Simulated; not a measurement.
A set of 12 reactions (group exchange), with CCSD(T)/CBS values in kJ/mol:

| reaction | ΔE |
| --- | --- |
| `C[SiH](N)O[SiH3]` + `[GeH3][C]1=CC1` → `[CH3][GeH2][C]1=CC1` + `N[SiH2]O[SiH3]` | 20.4 |
| `OCC1OCCCO1` + CH₄ → `CC1OCCCO1` + CH₃OH | 27.6 |
| `BC(F)[SiH3]` + `O=COCF` → `BC(F)OC=O` + `FC[SiH3]` | 34.0 |
| `[OH][SbH][CH2][SiH3]` + CH₄ → `C[CH2][SbH][OH]` + SiH₄ | 61.3 |
| `[CH3][SbH][CH2]O` + `OC(F)F` → `OCC(O)(F)F` + `[CH3][SbH2]` | -18.1 |
| `[F][Al]([F])[Zn][O][SiH3]` + `OO` → `[OH][Al]([F])[F]` + `[OH][Zn][O][SiH3]` | -452.9 |
| `CBOCC` + `O/C=C\F` → `CB/C(F)=C\O` + `CCO` | 128.0 |
| `[F][Ga]([F])[SH]` + `CC` → `C[CH2][Ga]([F])[SH]` + H–F | 74.0 |
| `O[B](F)[GeH3]` + `FC(F)Cl` → `O[BH][GeH3]` + `FC(F)(F)Cl` | 194.9 |
| `NCBBr` + `C=NC` → `C/N=C\CN` + `BBr` | 39.5 |
| `C=C[SiH]([SiH3])[SiH3]` + `FCOCCCl` → `FC[SiH]([SiH3])[SiH3]` + `C=COCCCl` | 32.2 |
| `[CH3][Al]([OH])[O][SiH3]` + SiH₄ → `[CH3][Al]([SiH3])[O][SiH3]` + H₂O | 136.3 |

Gas-phase electronic energies from the program, PBE0-D4/def2-TZVP geometries. CCSD(T)/CBS is the MP2 limit (def2-TZVPP, def2-QZVPP) plus CCSD(T) − MP2 in def2-TZVPP, frozen cores. This one scheme is used for every species. Double bonds are as drawn, so ΔE can hold a change between cis and trans. Functionals use def2-TZVPP. B3LYP here is the variant with VWN-RPA as its local correlation; programs differ in this. Elements past krypton have def2 core potentials. For Br, Ga, Ge, Sb outer-core shells are correlated without core-valence functions, which leaves a few kJ/mol of doubt a bond. Scalar relativity is left out up to krypton. One conformer a species, not always the lowest.

(1) Give the mean, mean absolute and largest difference (level minus CCSD(T)/CBS, kJ/mol) for: r2SCAN-D4, PBE0-D4, B3LYP-D4, ωB97M-V, B2PLYP, r2SCAN, B3LYP, HF/def2-TZVPP, MP2/def2-TZVPP, CCSD(T)/def2-TZVPP, HF/def2-QZVPP, MP2/def2-QZVPP, HF/CBS(def2), MP2/CBS(def2). (An estimate is asked.)

The largest T1 diagnostic in the set is 0.016, for `[OH][Zn][O][SiH3]` (customary mark 0.02).

CCSD(T)/CBS is a level of theory with its own doubt, and the functionals carry their triple-zeta basis error, so these figures describe this set and don't rank the functionals.

Answers

(1) The calculation gave: 
| level | mean | mean absolute | largest |
| --- | --- | --- | --- |
| r2SCAN-D4 | 2.5 | 6.9 | 17.8 |
| PBE0-D4 | 1.0 | 7.9 | 35.6 |
| B3LYP-D4 | 3.2 | 5.1 | 27.7 |
| ωB97M-V | 2.6 | 6.6 | 23.5 |
| B2PLYP | 2.6 | 4.3 | 20.8 |
| r2SCAN | 2.6 | 7.1 | 18.7 |
| B3LYP | 3.4 | 7.1 | 28.8 |
| HF/def2-TZVPP | 1.1 | 11.4 | 41.3 |
| MP2/def2-TZVPP | 0.2 | 5.3 | -26.3 |
| CCSD(T)/def2-TZVPP | 0.8 | 3.0 | 10.7 |
| HF/def2-QZVPP | 1.1 | 12.1 | 43.6 |
| MP2/def2-QZVPP | -0.2 | 5.5 | -31.9 |
| HF/CBS(def2) | 1.1 | 12.2 | 43.9 |
| MP2/CBS(def2) | -0.6 | 5.6 | -32.3 |

Wall-clock times of runs on species here (2 to 18 atoms): PBE0-D4/def2-TZVPP single point (46 runs), 0.15 to 10 s each on 2 to 4 threads, plus one NVIDIA H100 GPU for 8 of the runs; B97M-V/def2-TZVPP single point (30 runs), 0.45 to 16 s each on 2 to 4 threads, plus one NVIDIA H100 GPU for one of the runs; MP2/def2-QZVPP single point (35 runs), 3.2 to 46 s each on 2 to 4 threads, plus one NVIDIA H100 GPU for 7 of the runs; PBE0-D4/def2-TZVP vibrational analysis (30 runs), 0.8 s to 5 min each on 2 to 4 threads, plus one NVIDIA H100 GPU for one of the runs. They ran on various AMD EPYC, Arm Neoverse and Intel Xeon processors (where recorded). Some hosts and some GPUs were shared, and the program was a development build.
